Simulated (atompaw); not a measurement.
**LDA (PW92) PAW (atompaw) dataset for I (Z = 53), scalar-relativistic all-electron reference.**

atompaw 4.2.0.5 input, output lines left out:

```
I 53
LDA-PW scalarrelativistic loggrid 1500 logderivrange -3 5 201
5 5 4 0 0 0
5 1 5
0 0 0
c
c
c
c
v
c
c
c
v
c
c
1
1.90 1.65 1.85 1.65
y
-0.65
n
y
0.05
n
custom polynom gramschmidtortho sinc
bessel
1.55
1.90
1.90
1.90
```

**Question.** Does the generator finish with these settings?

**Answer.** No. atompaw 4.2.0.5 stopped with "atompaw: The overlap operator has at least one negative eigenvalue!": the overlap operator built from these waves and projectors is not positive definite.

Timing: the atompaw run behind this lasted 5.8 s of wall time on one thread (processor not recorded).
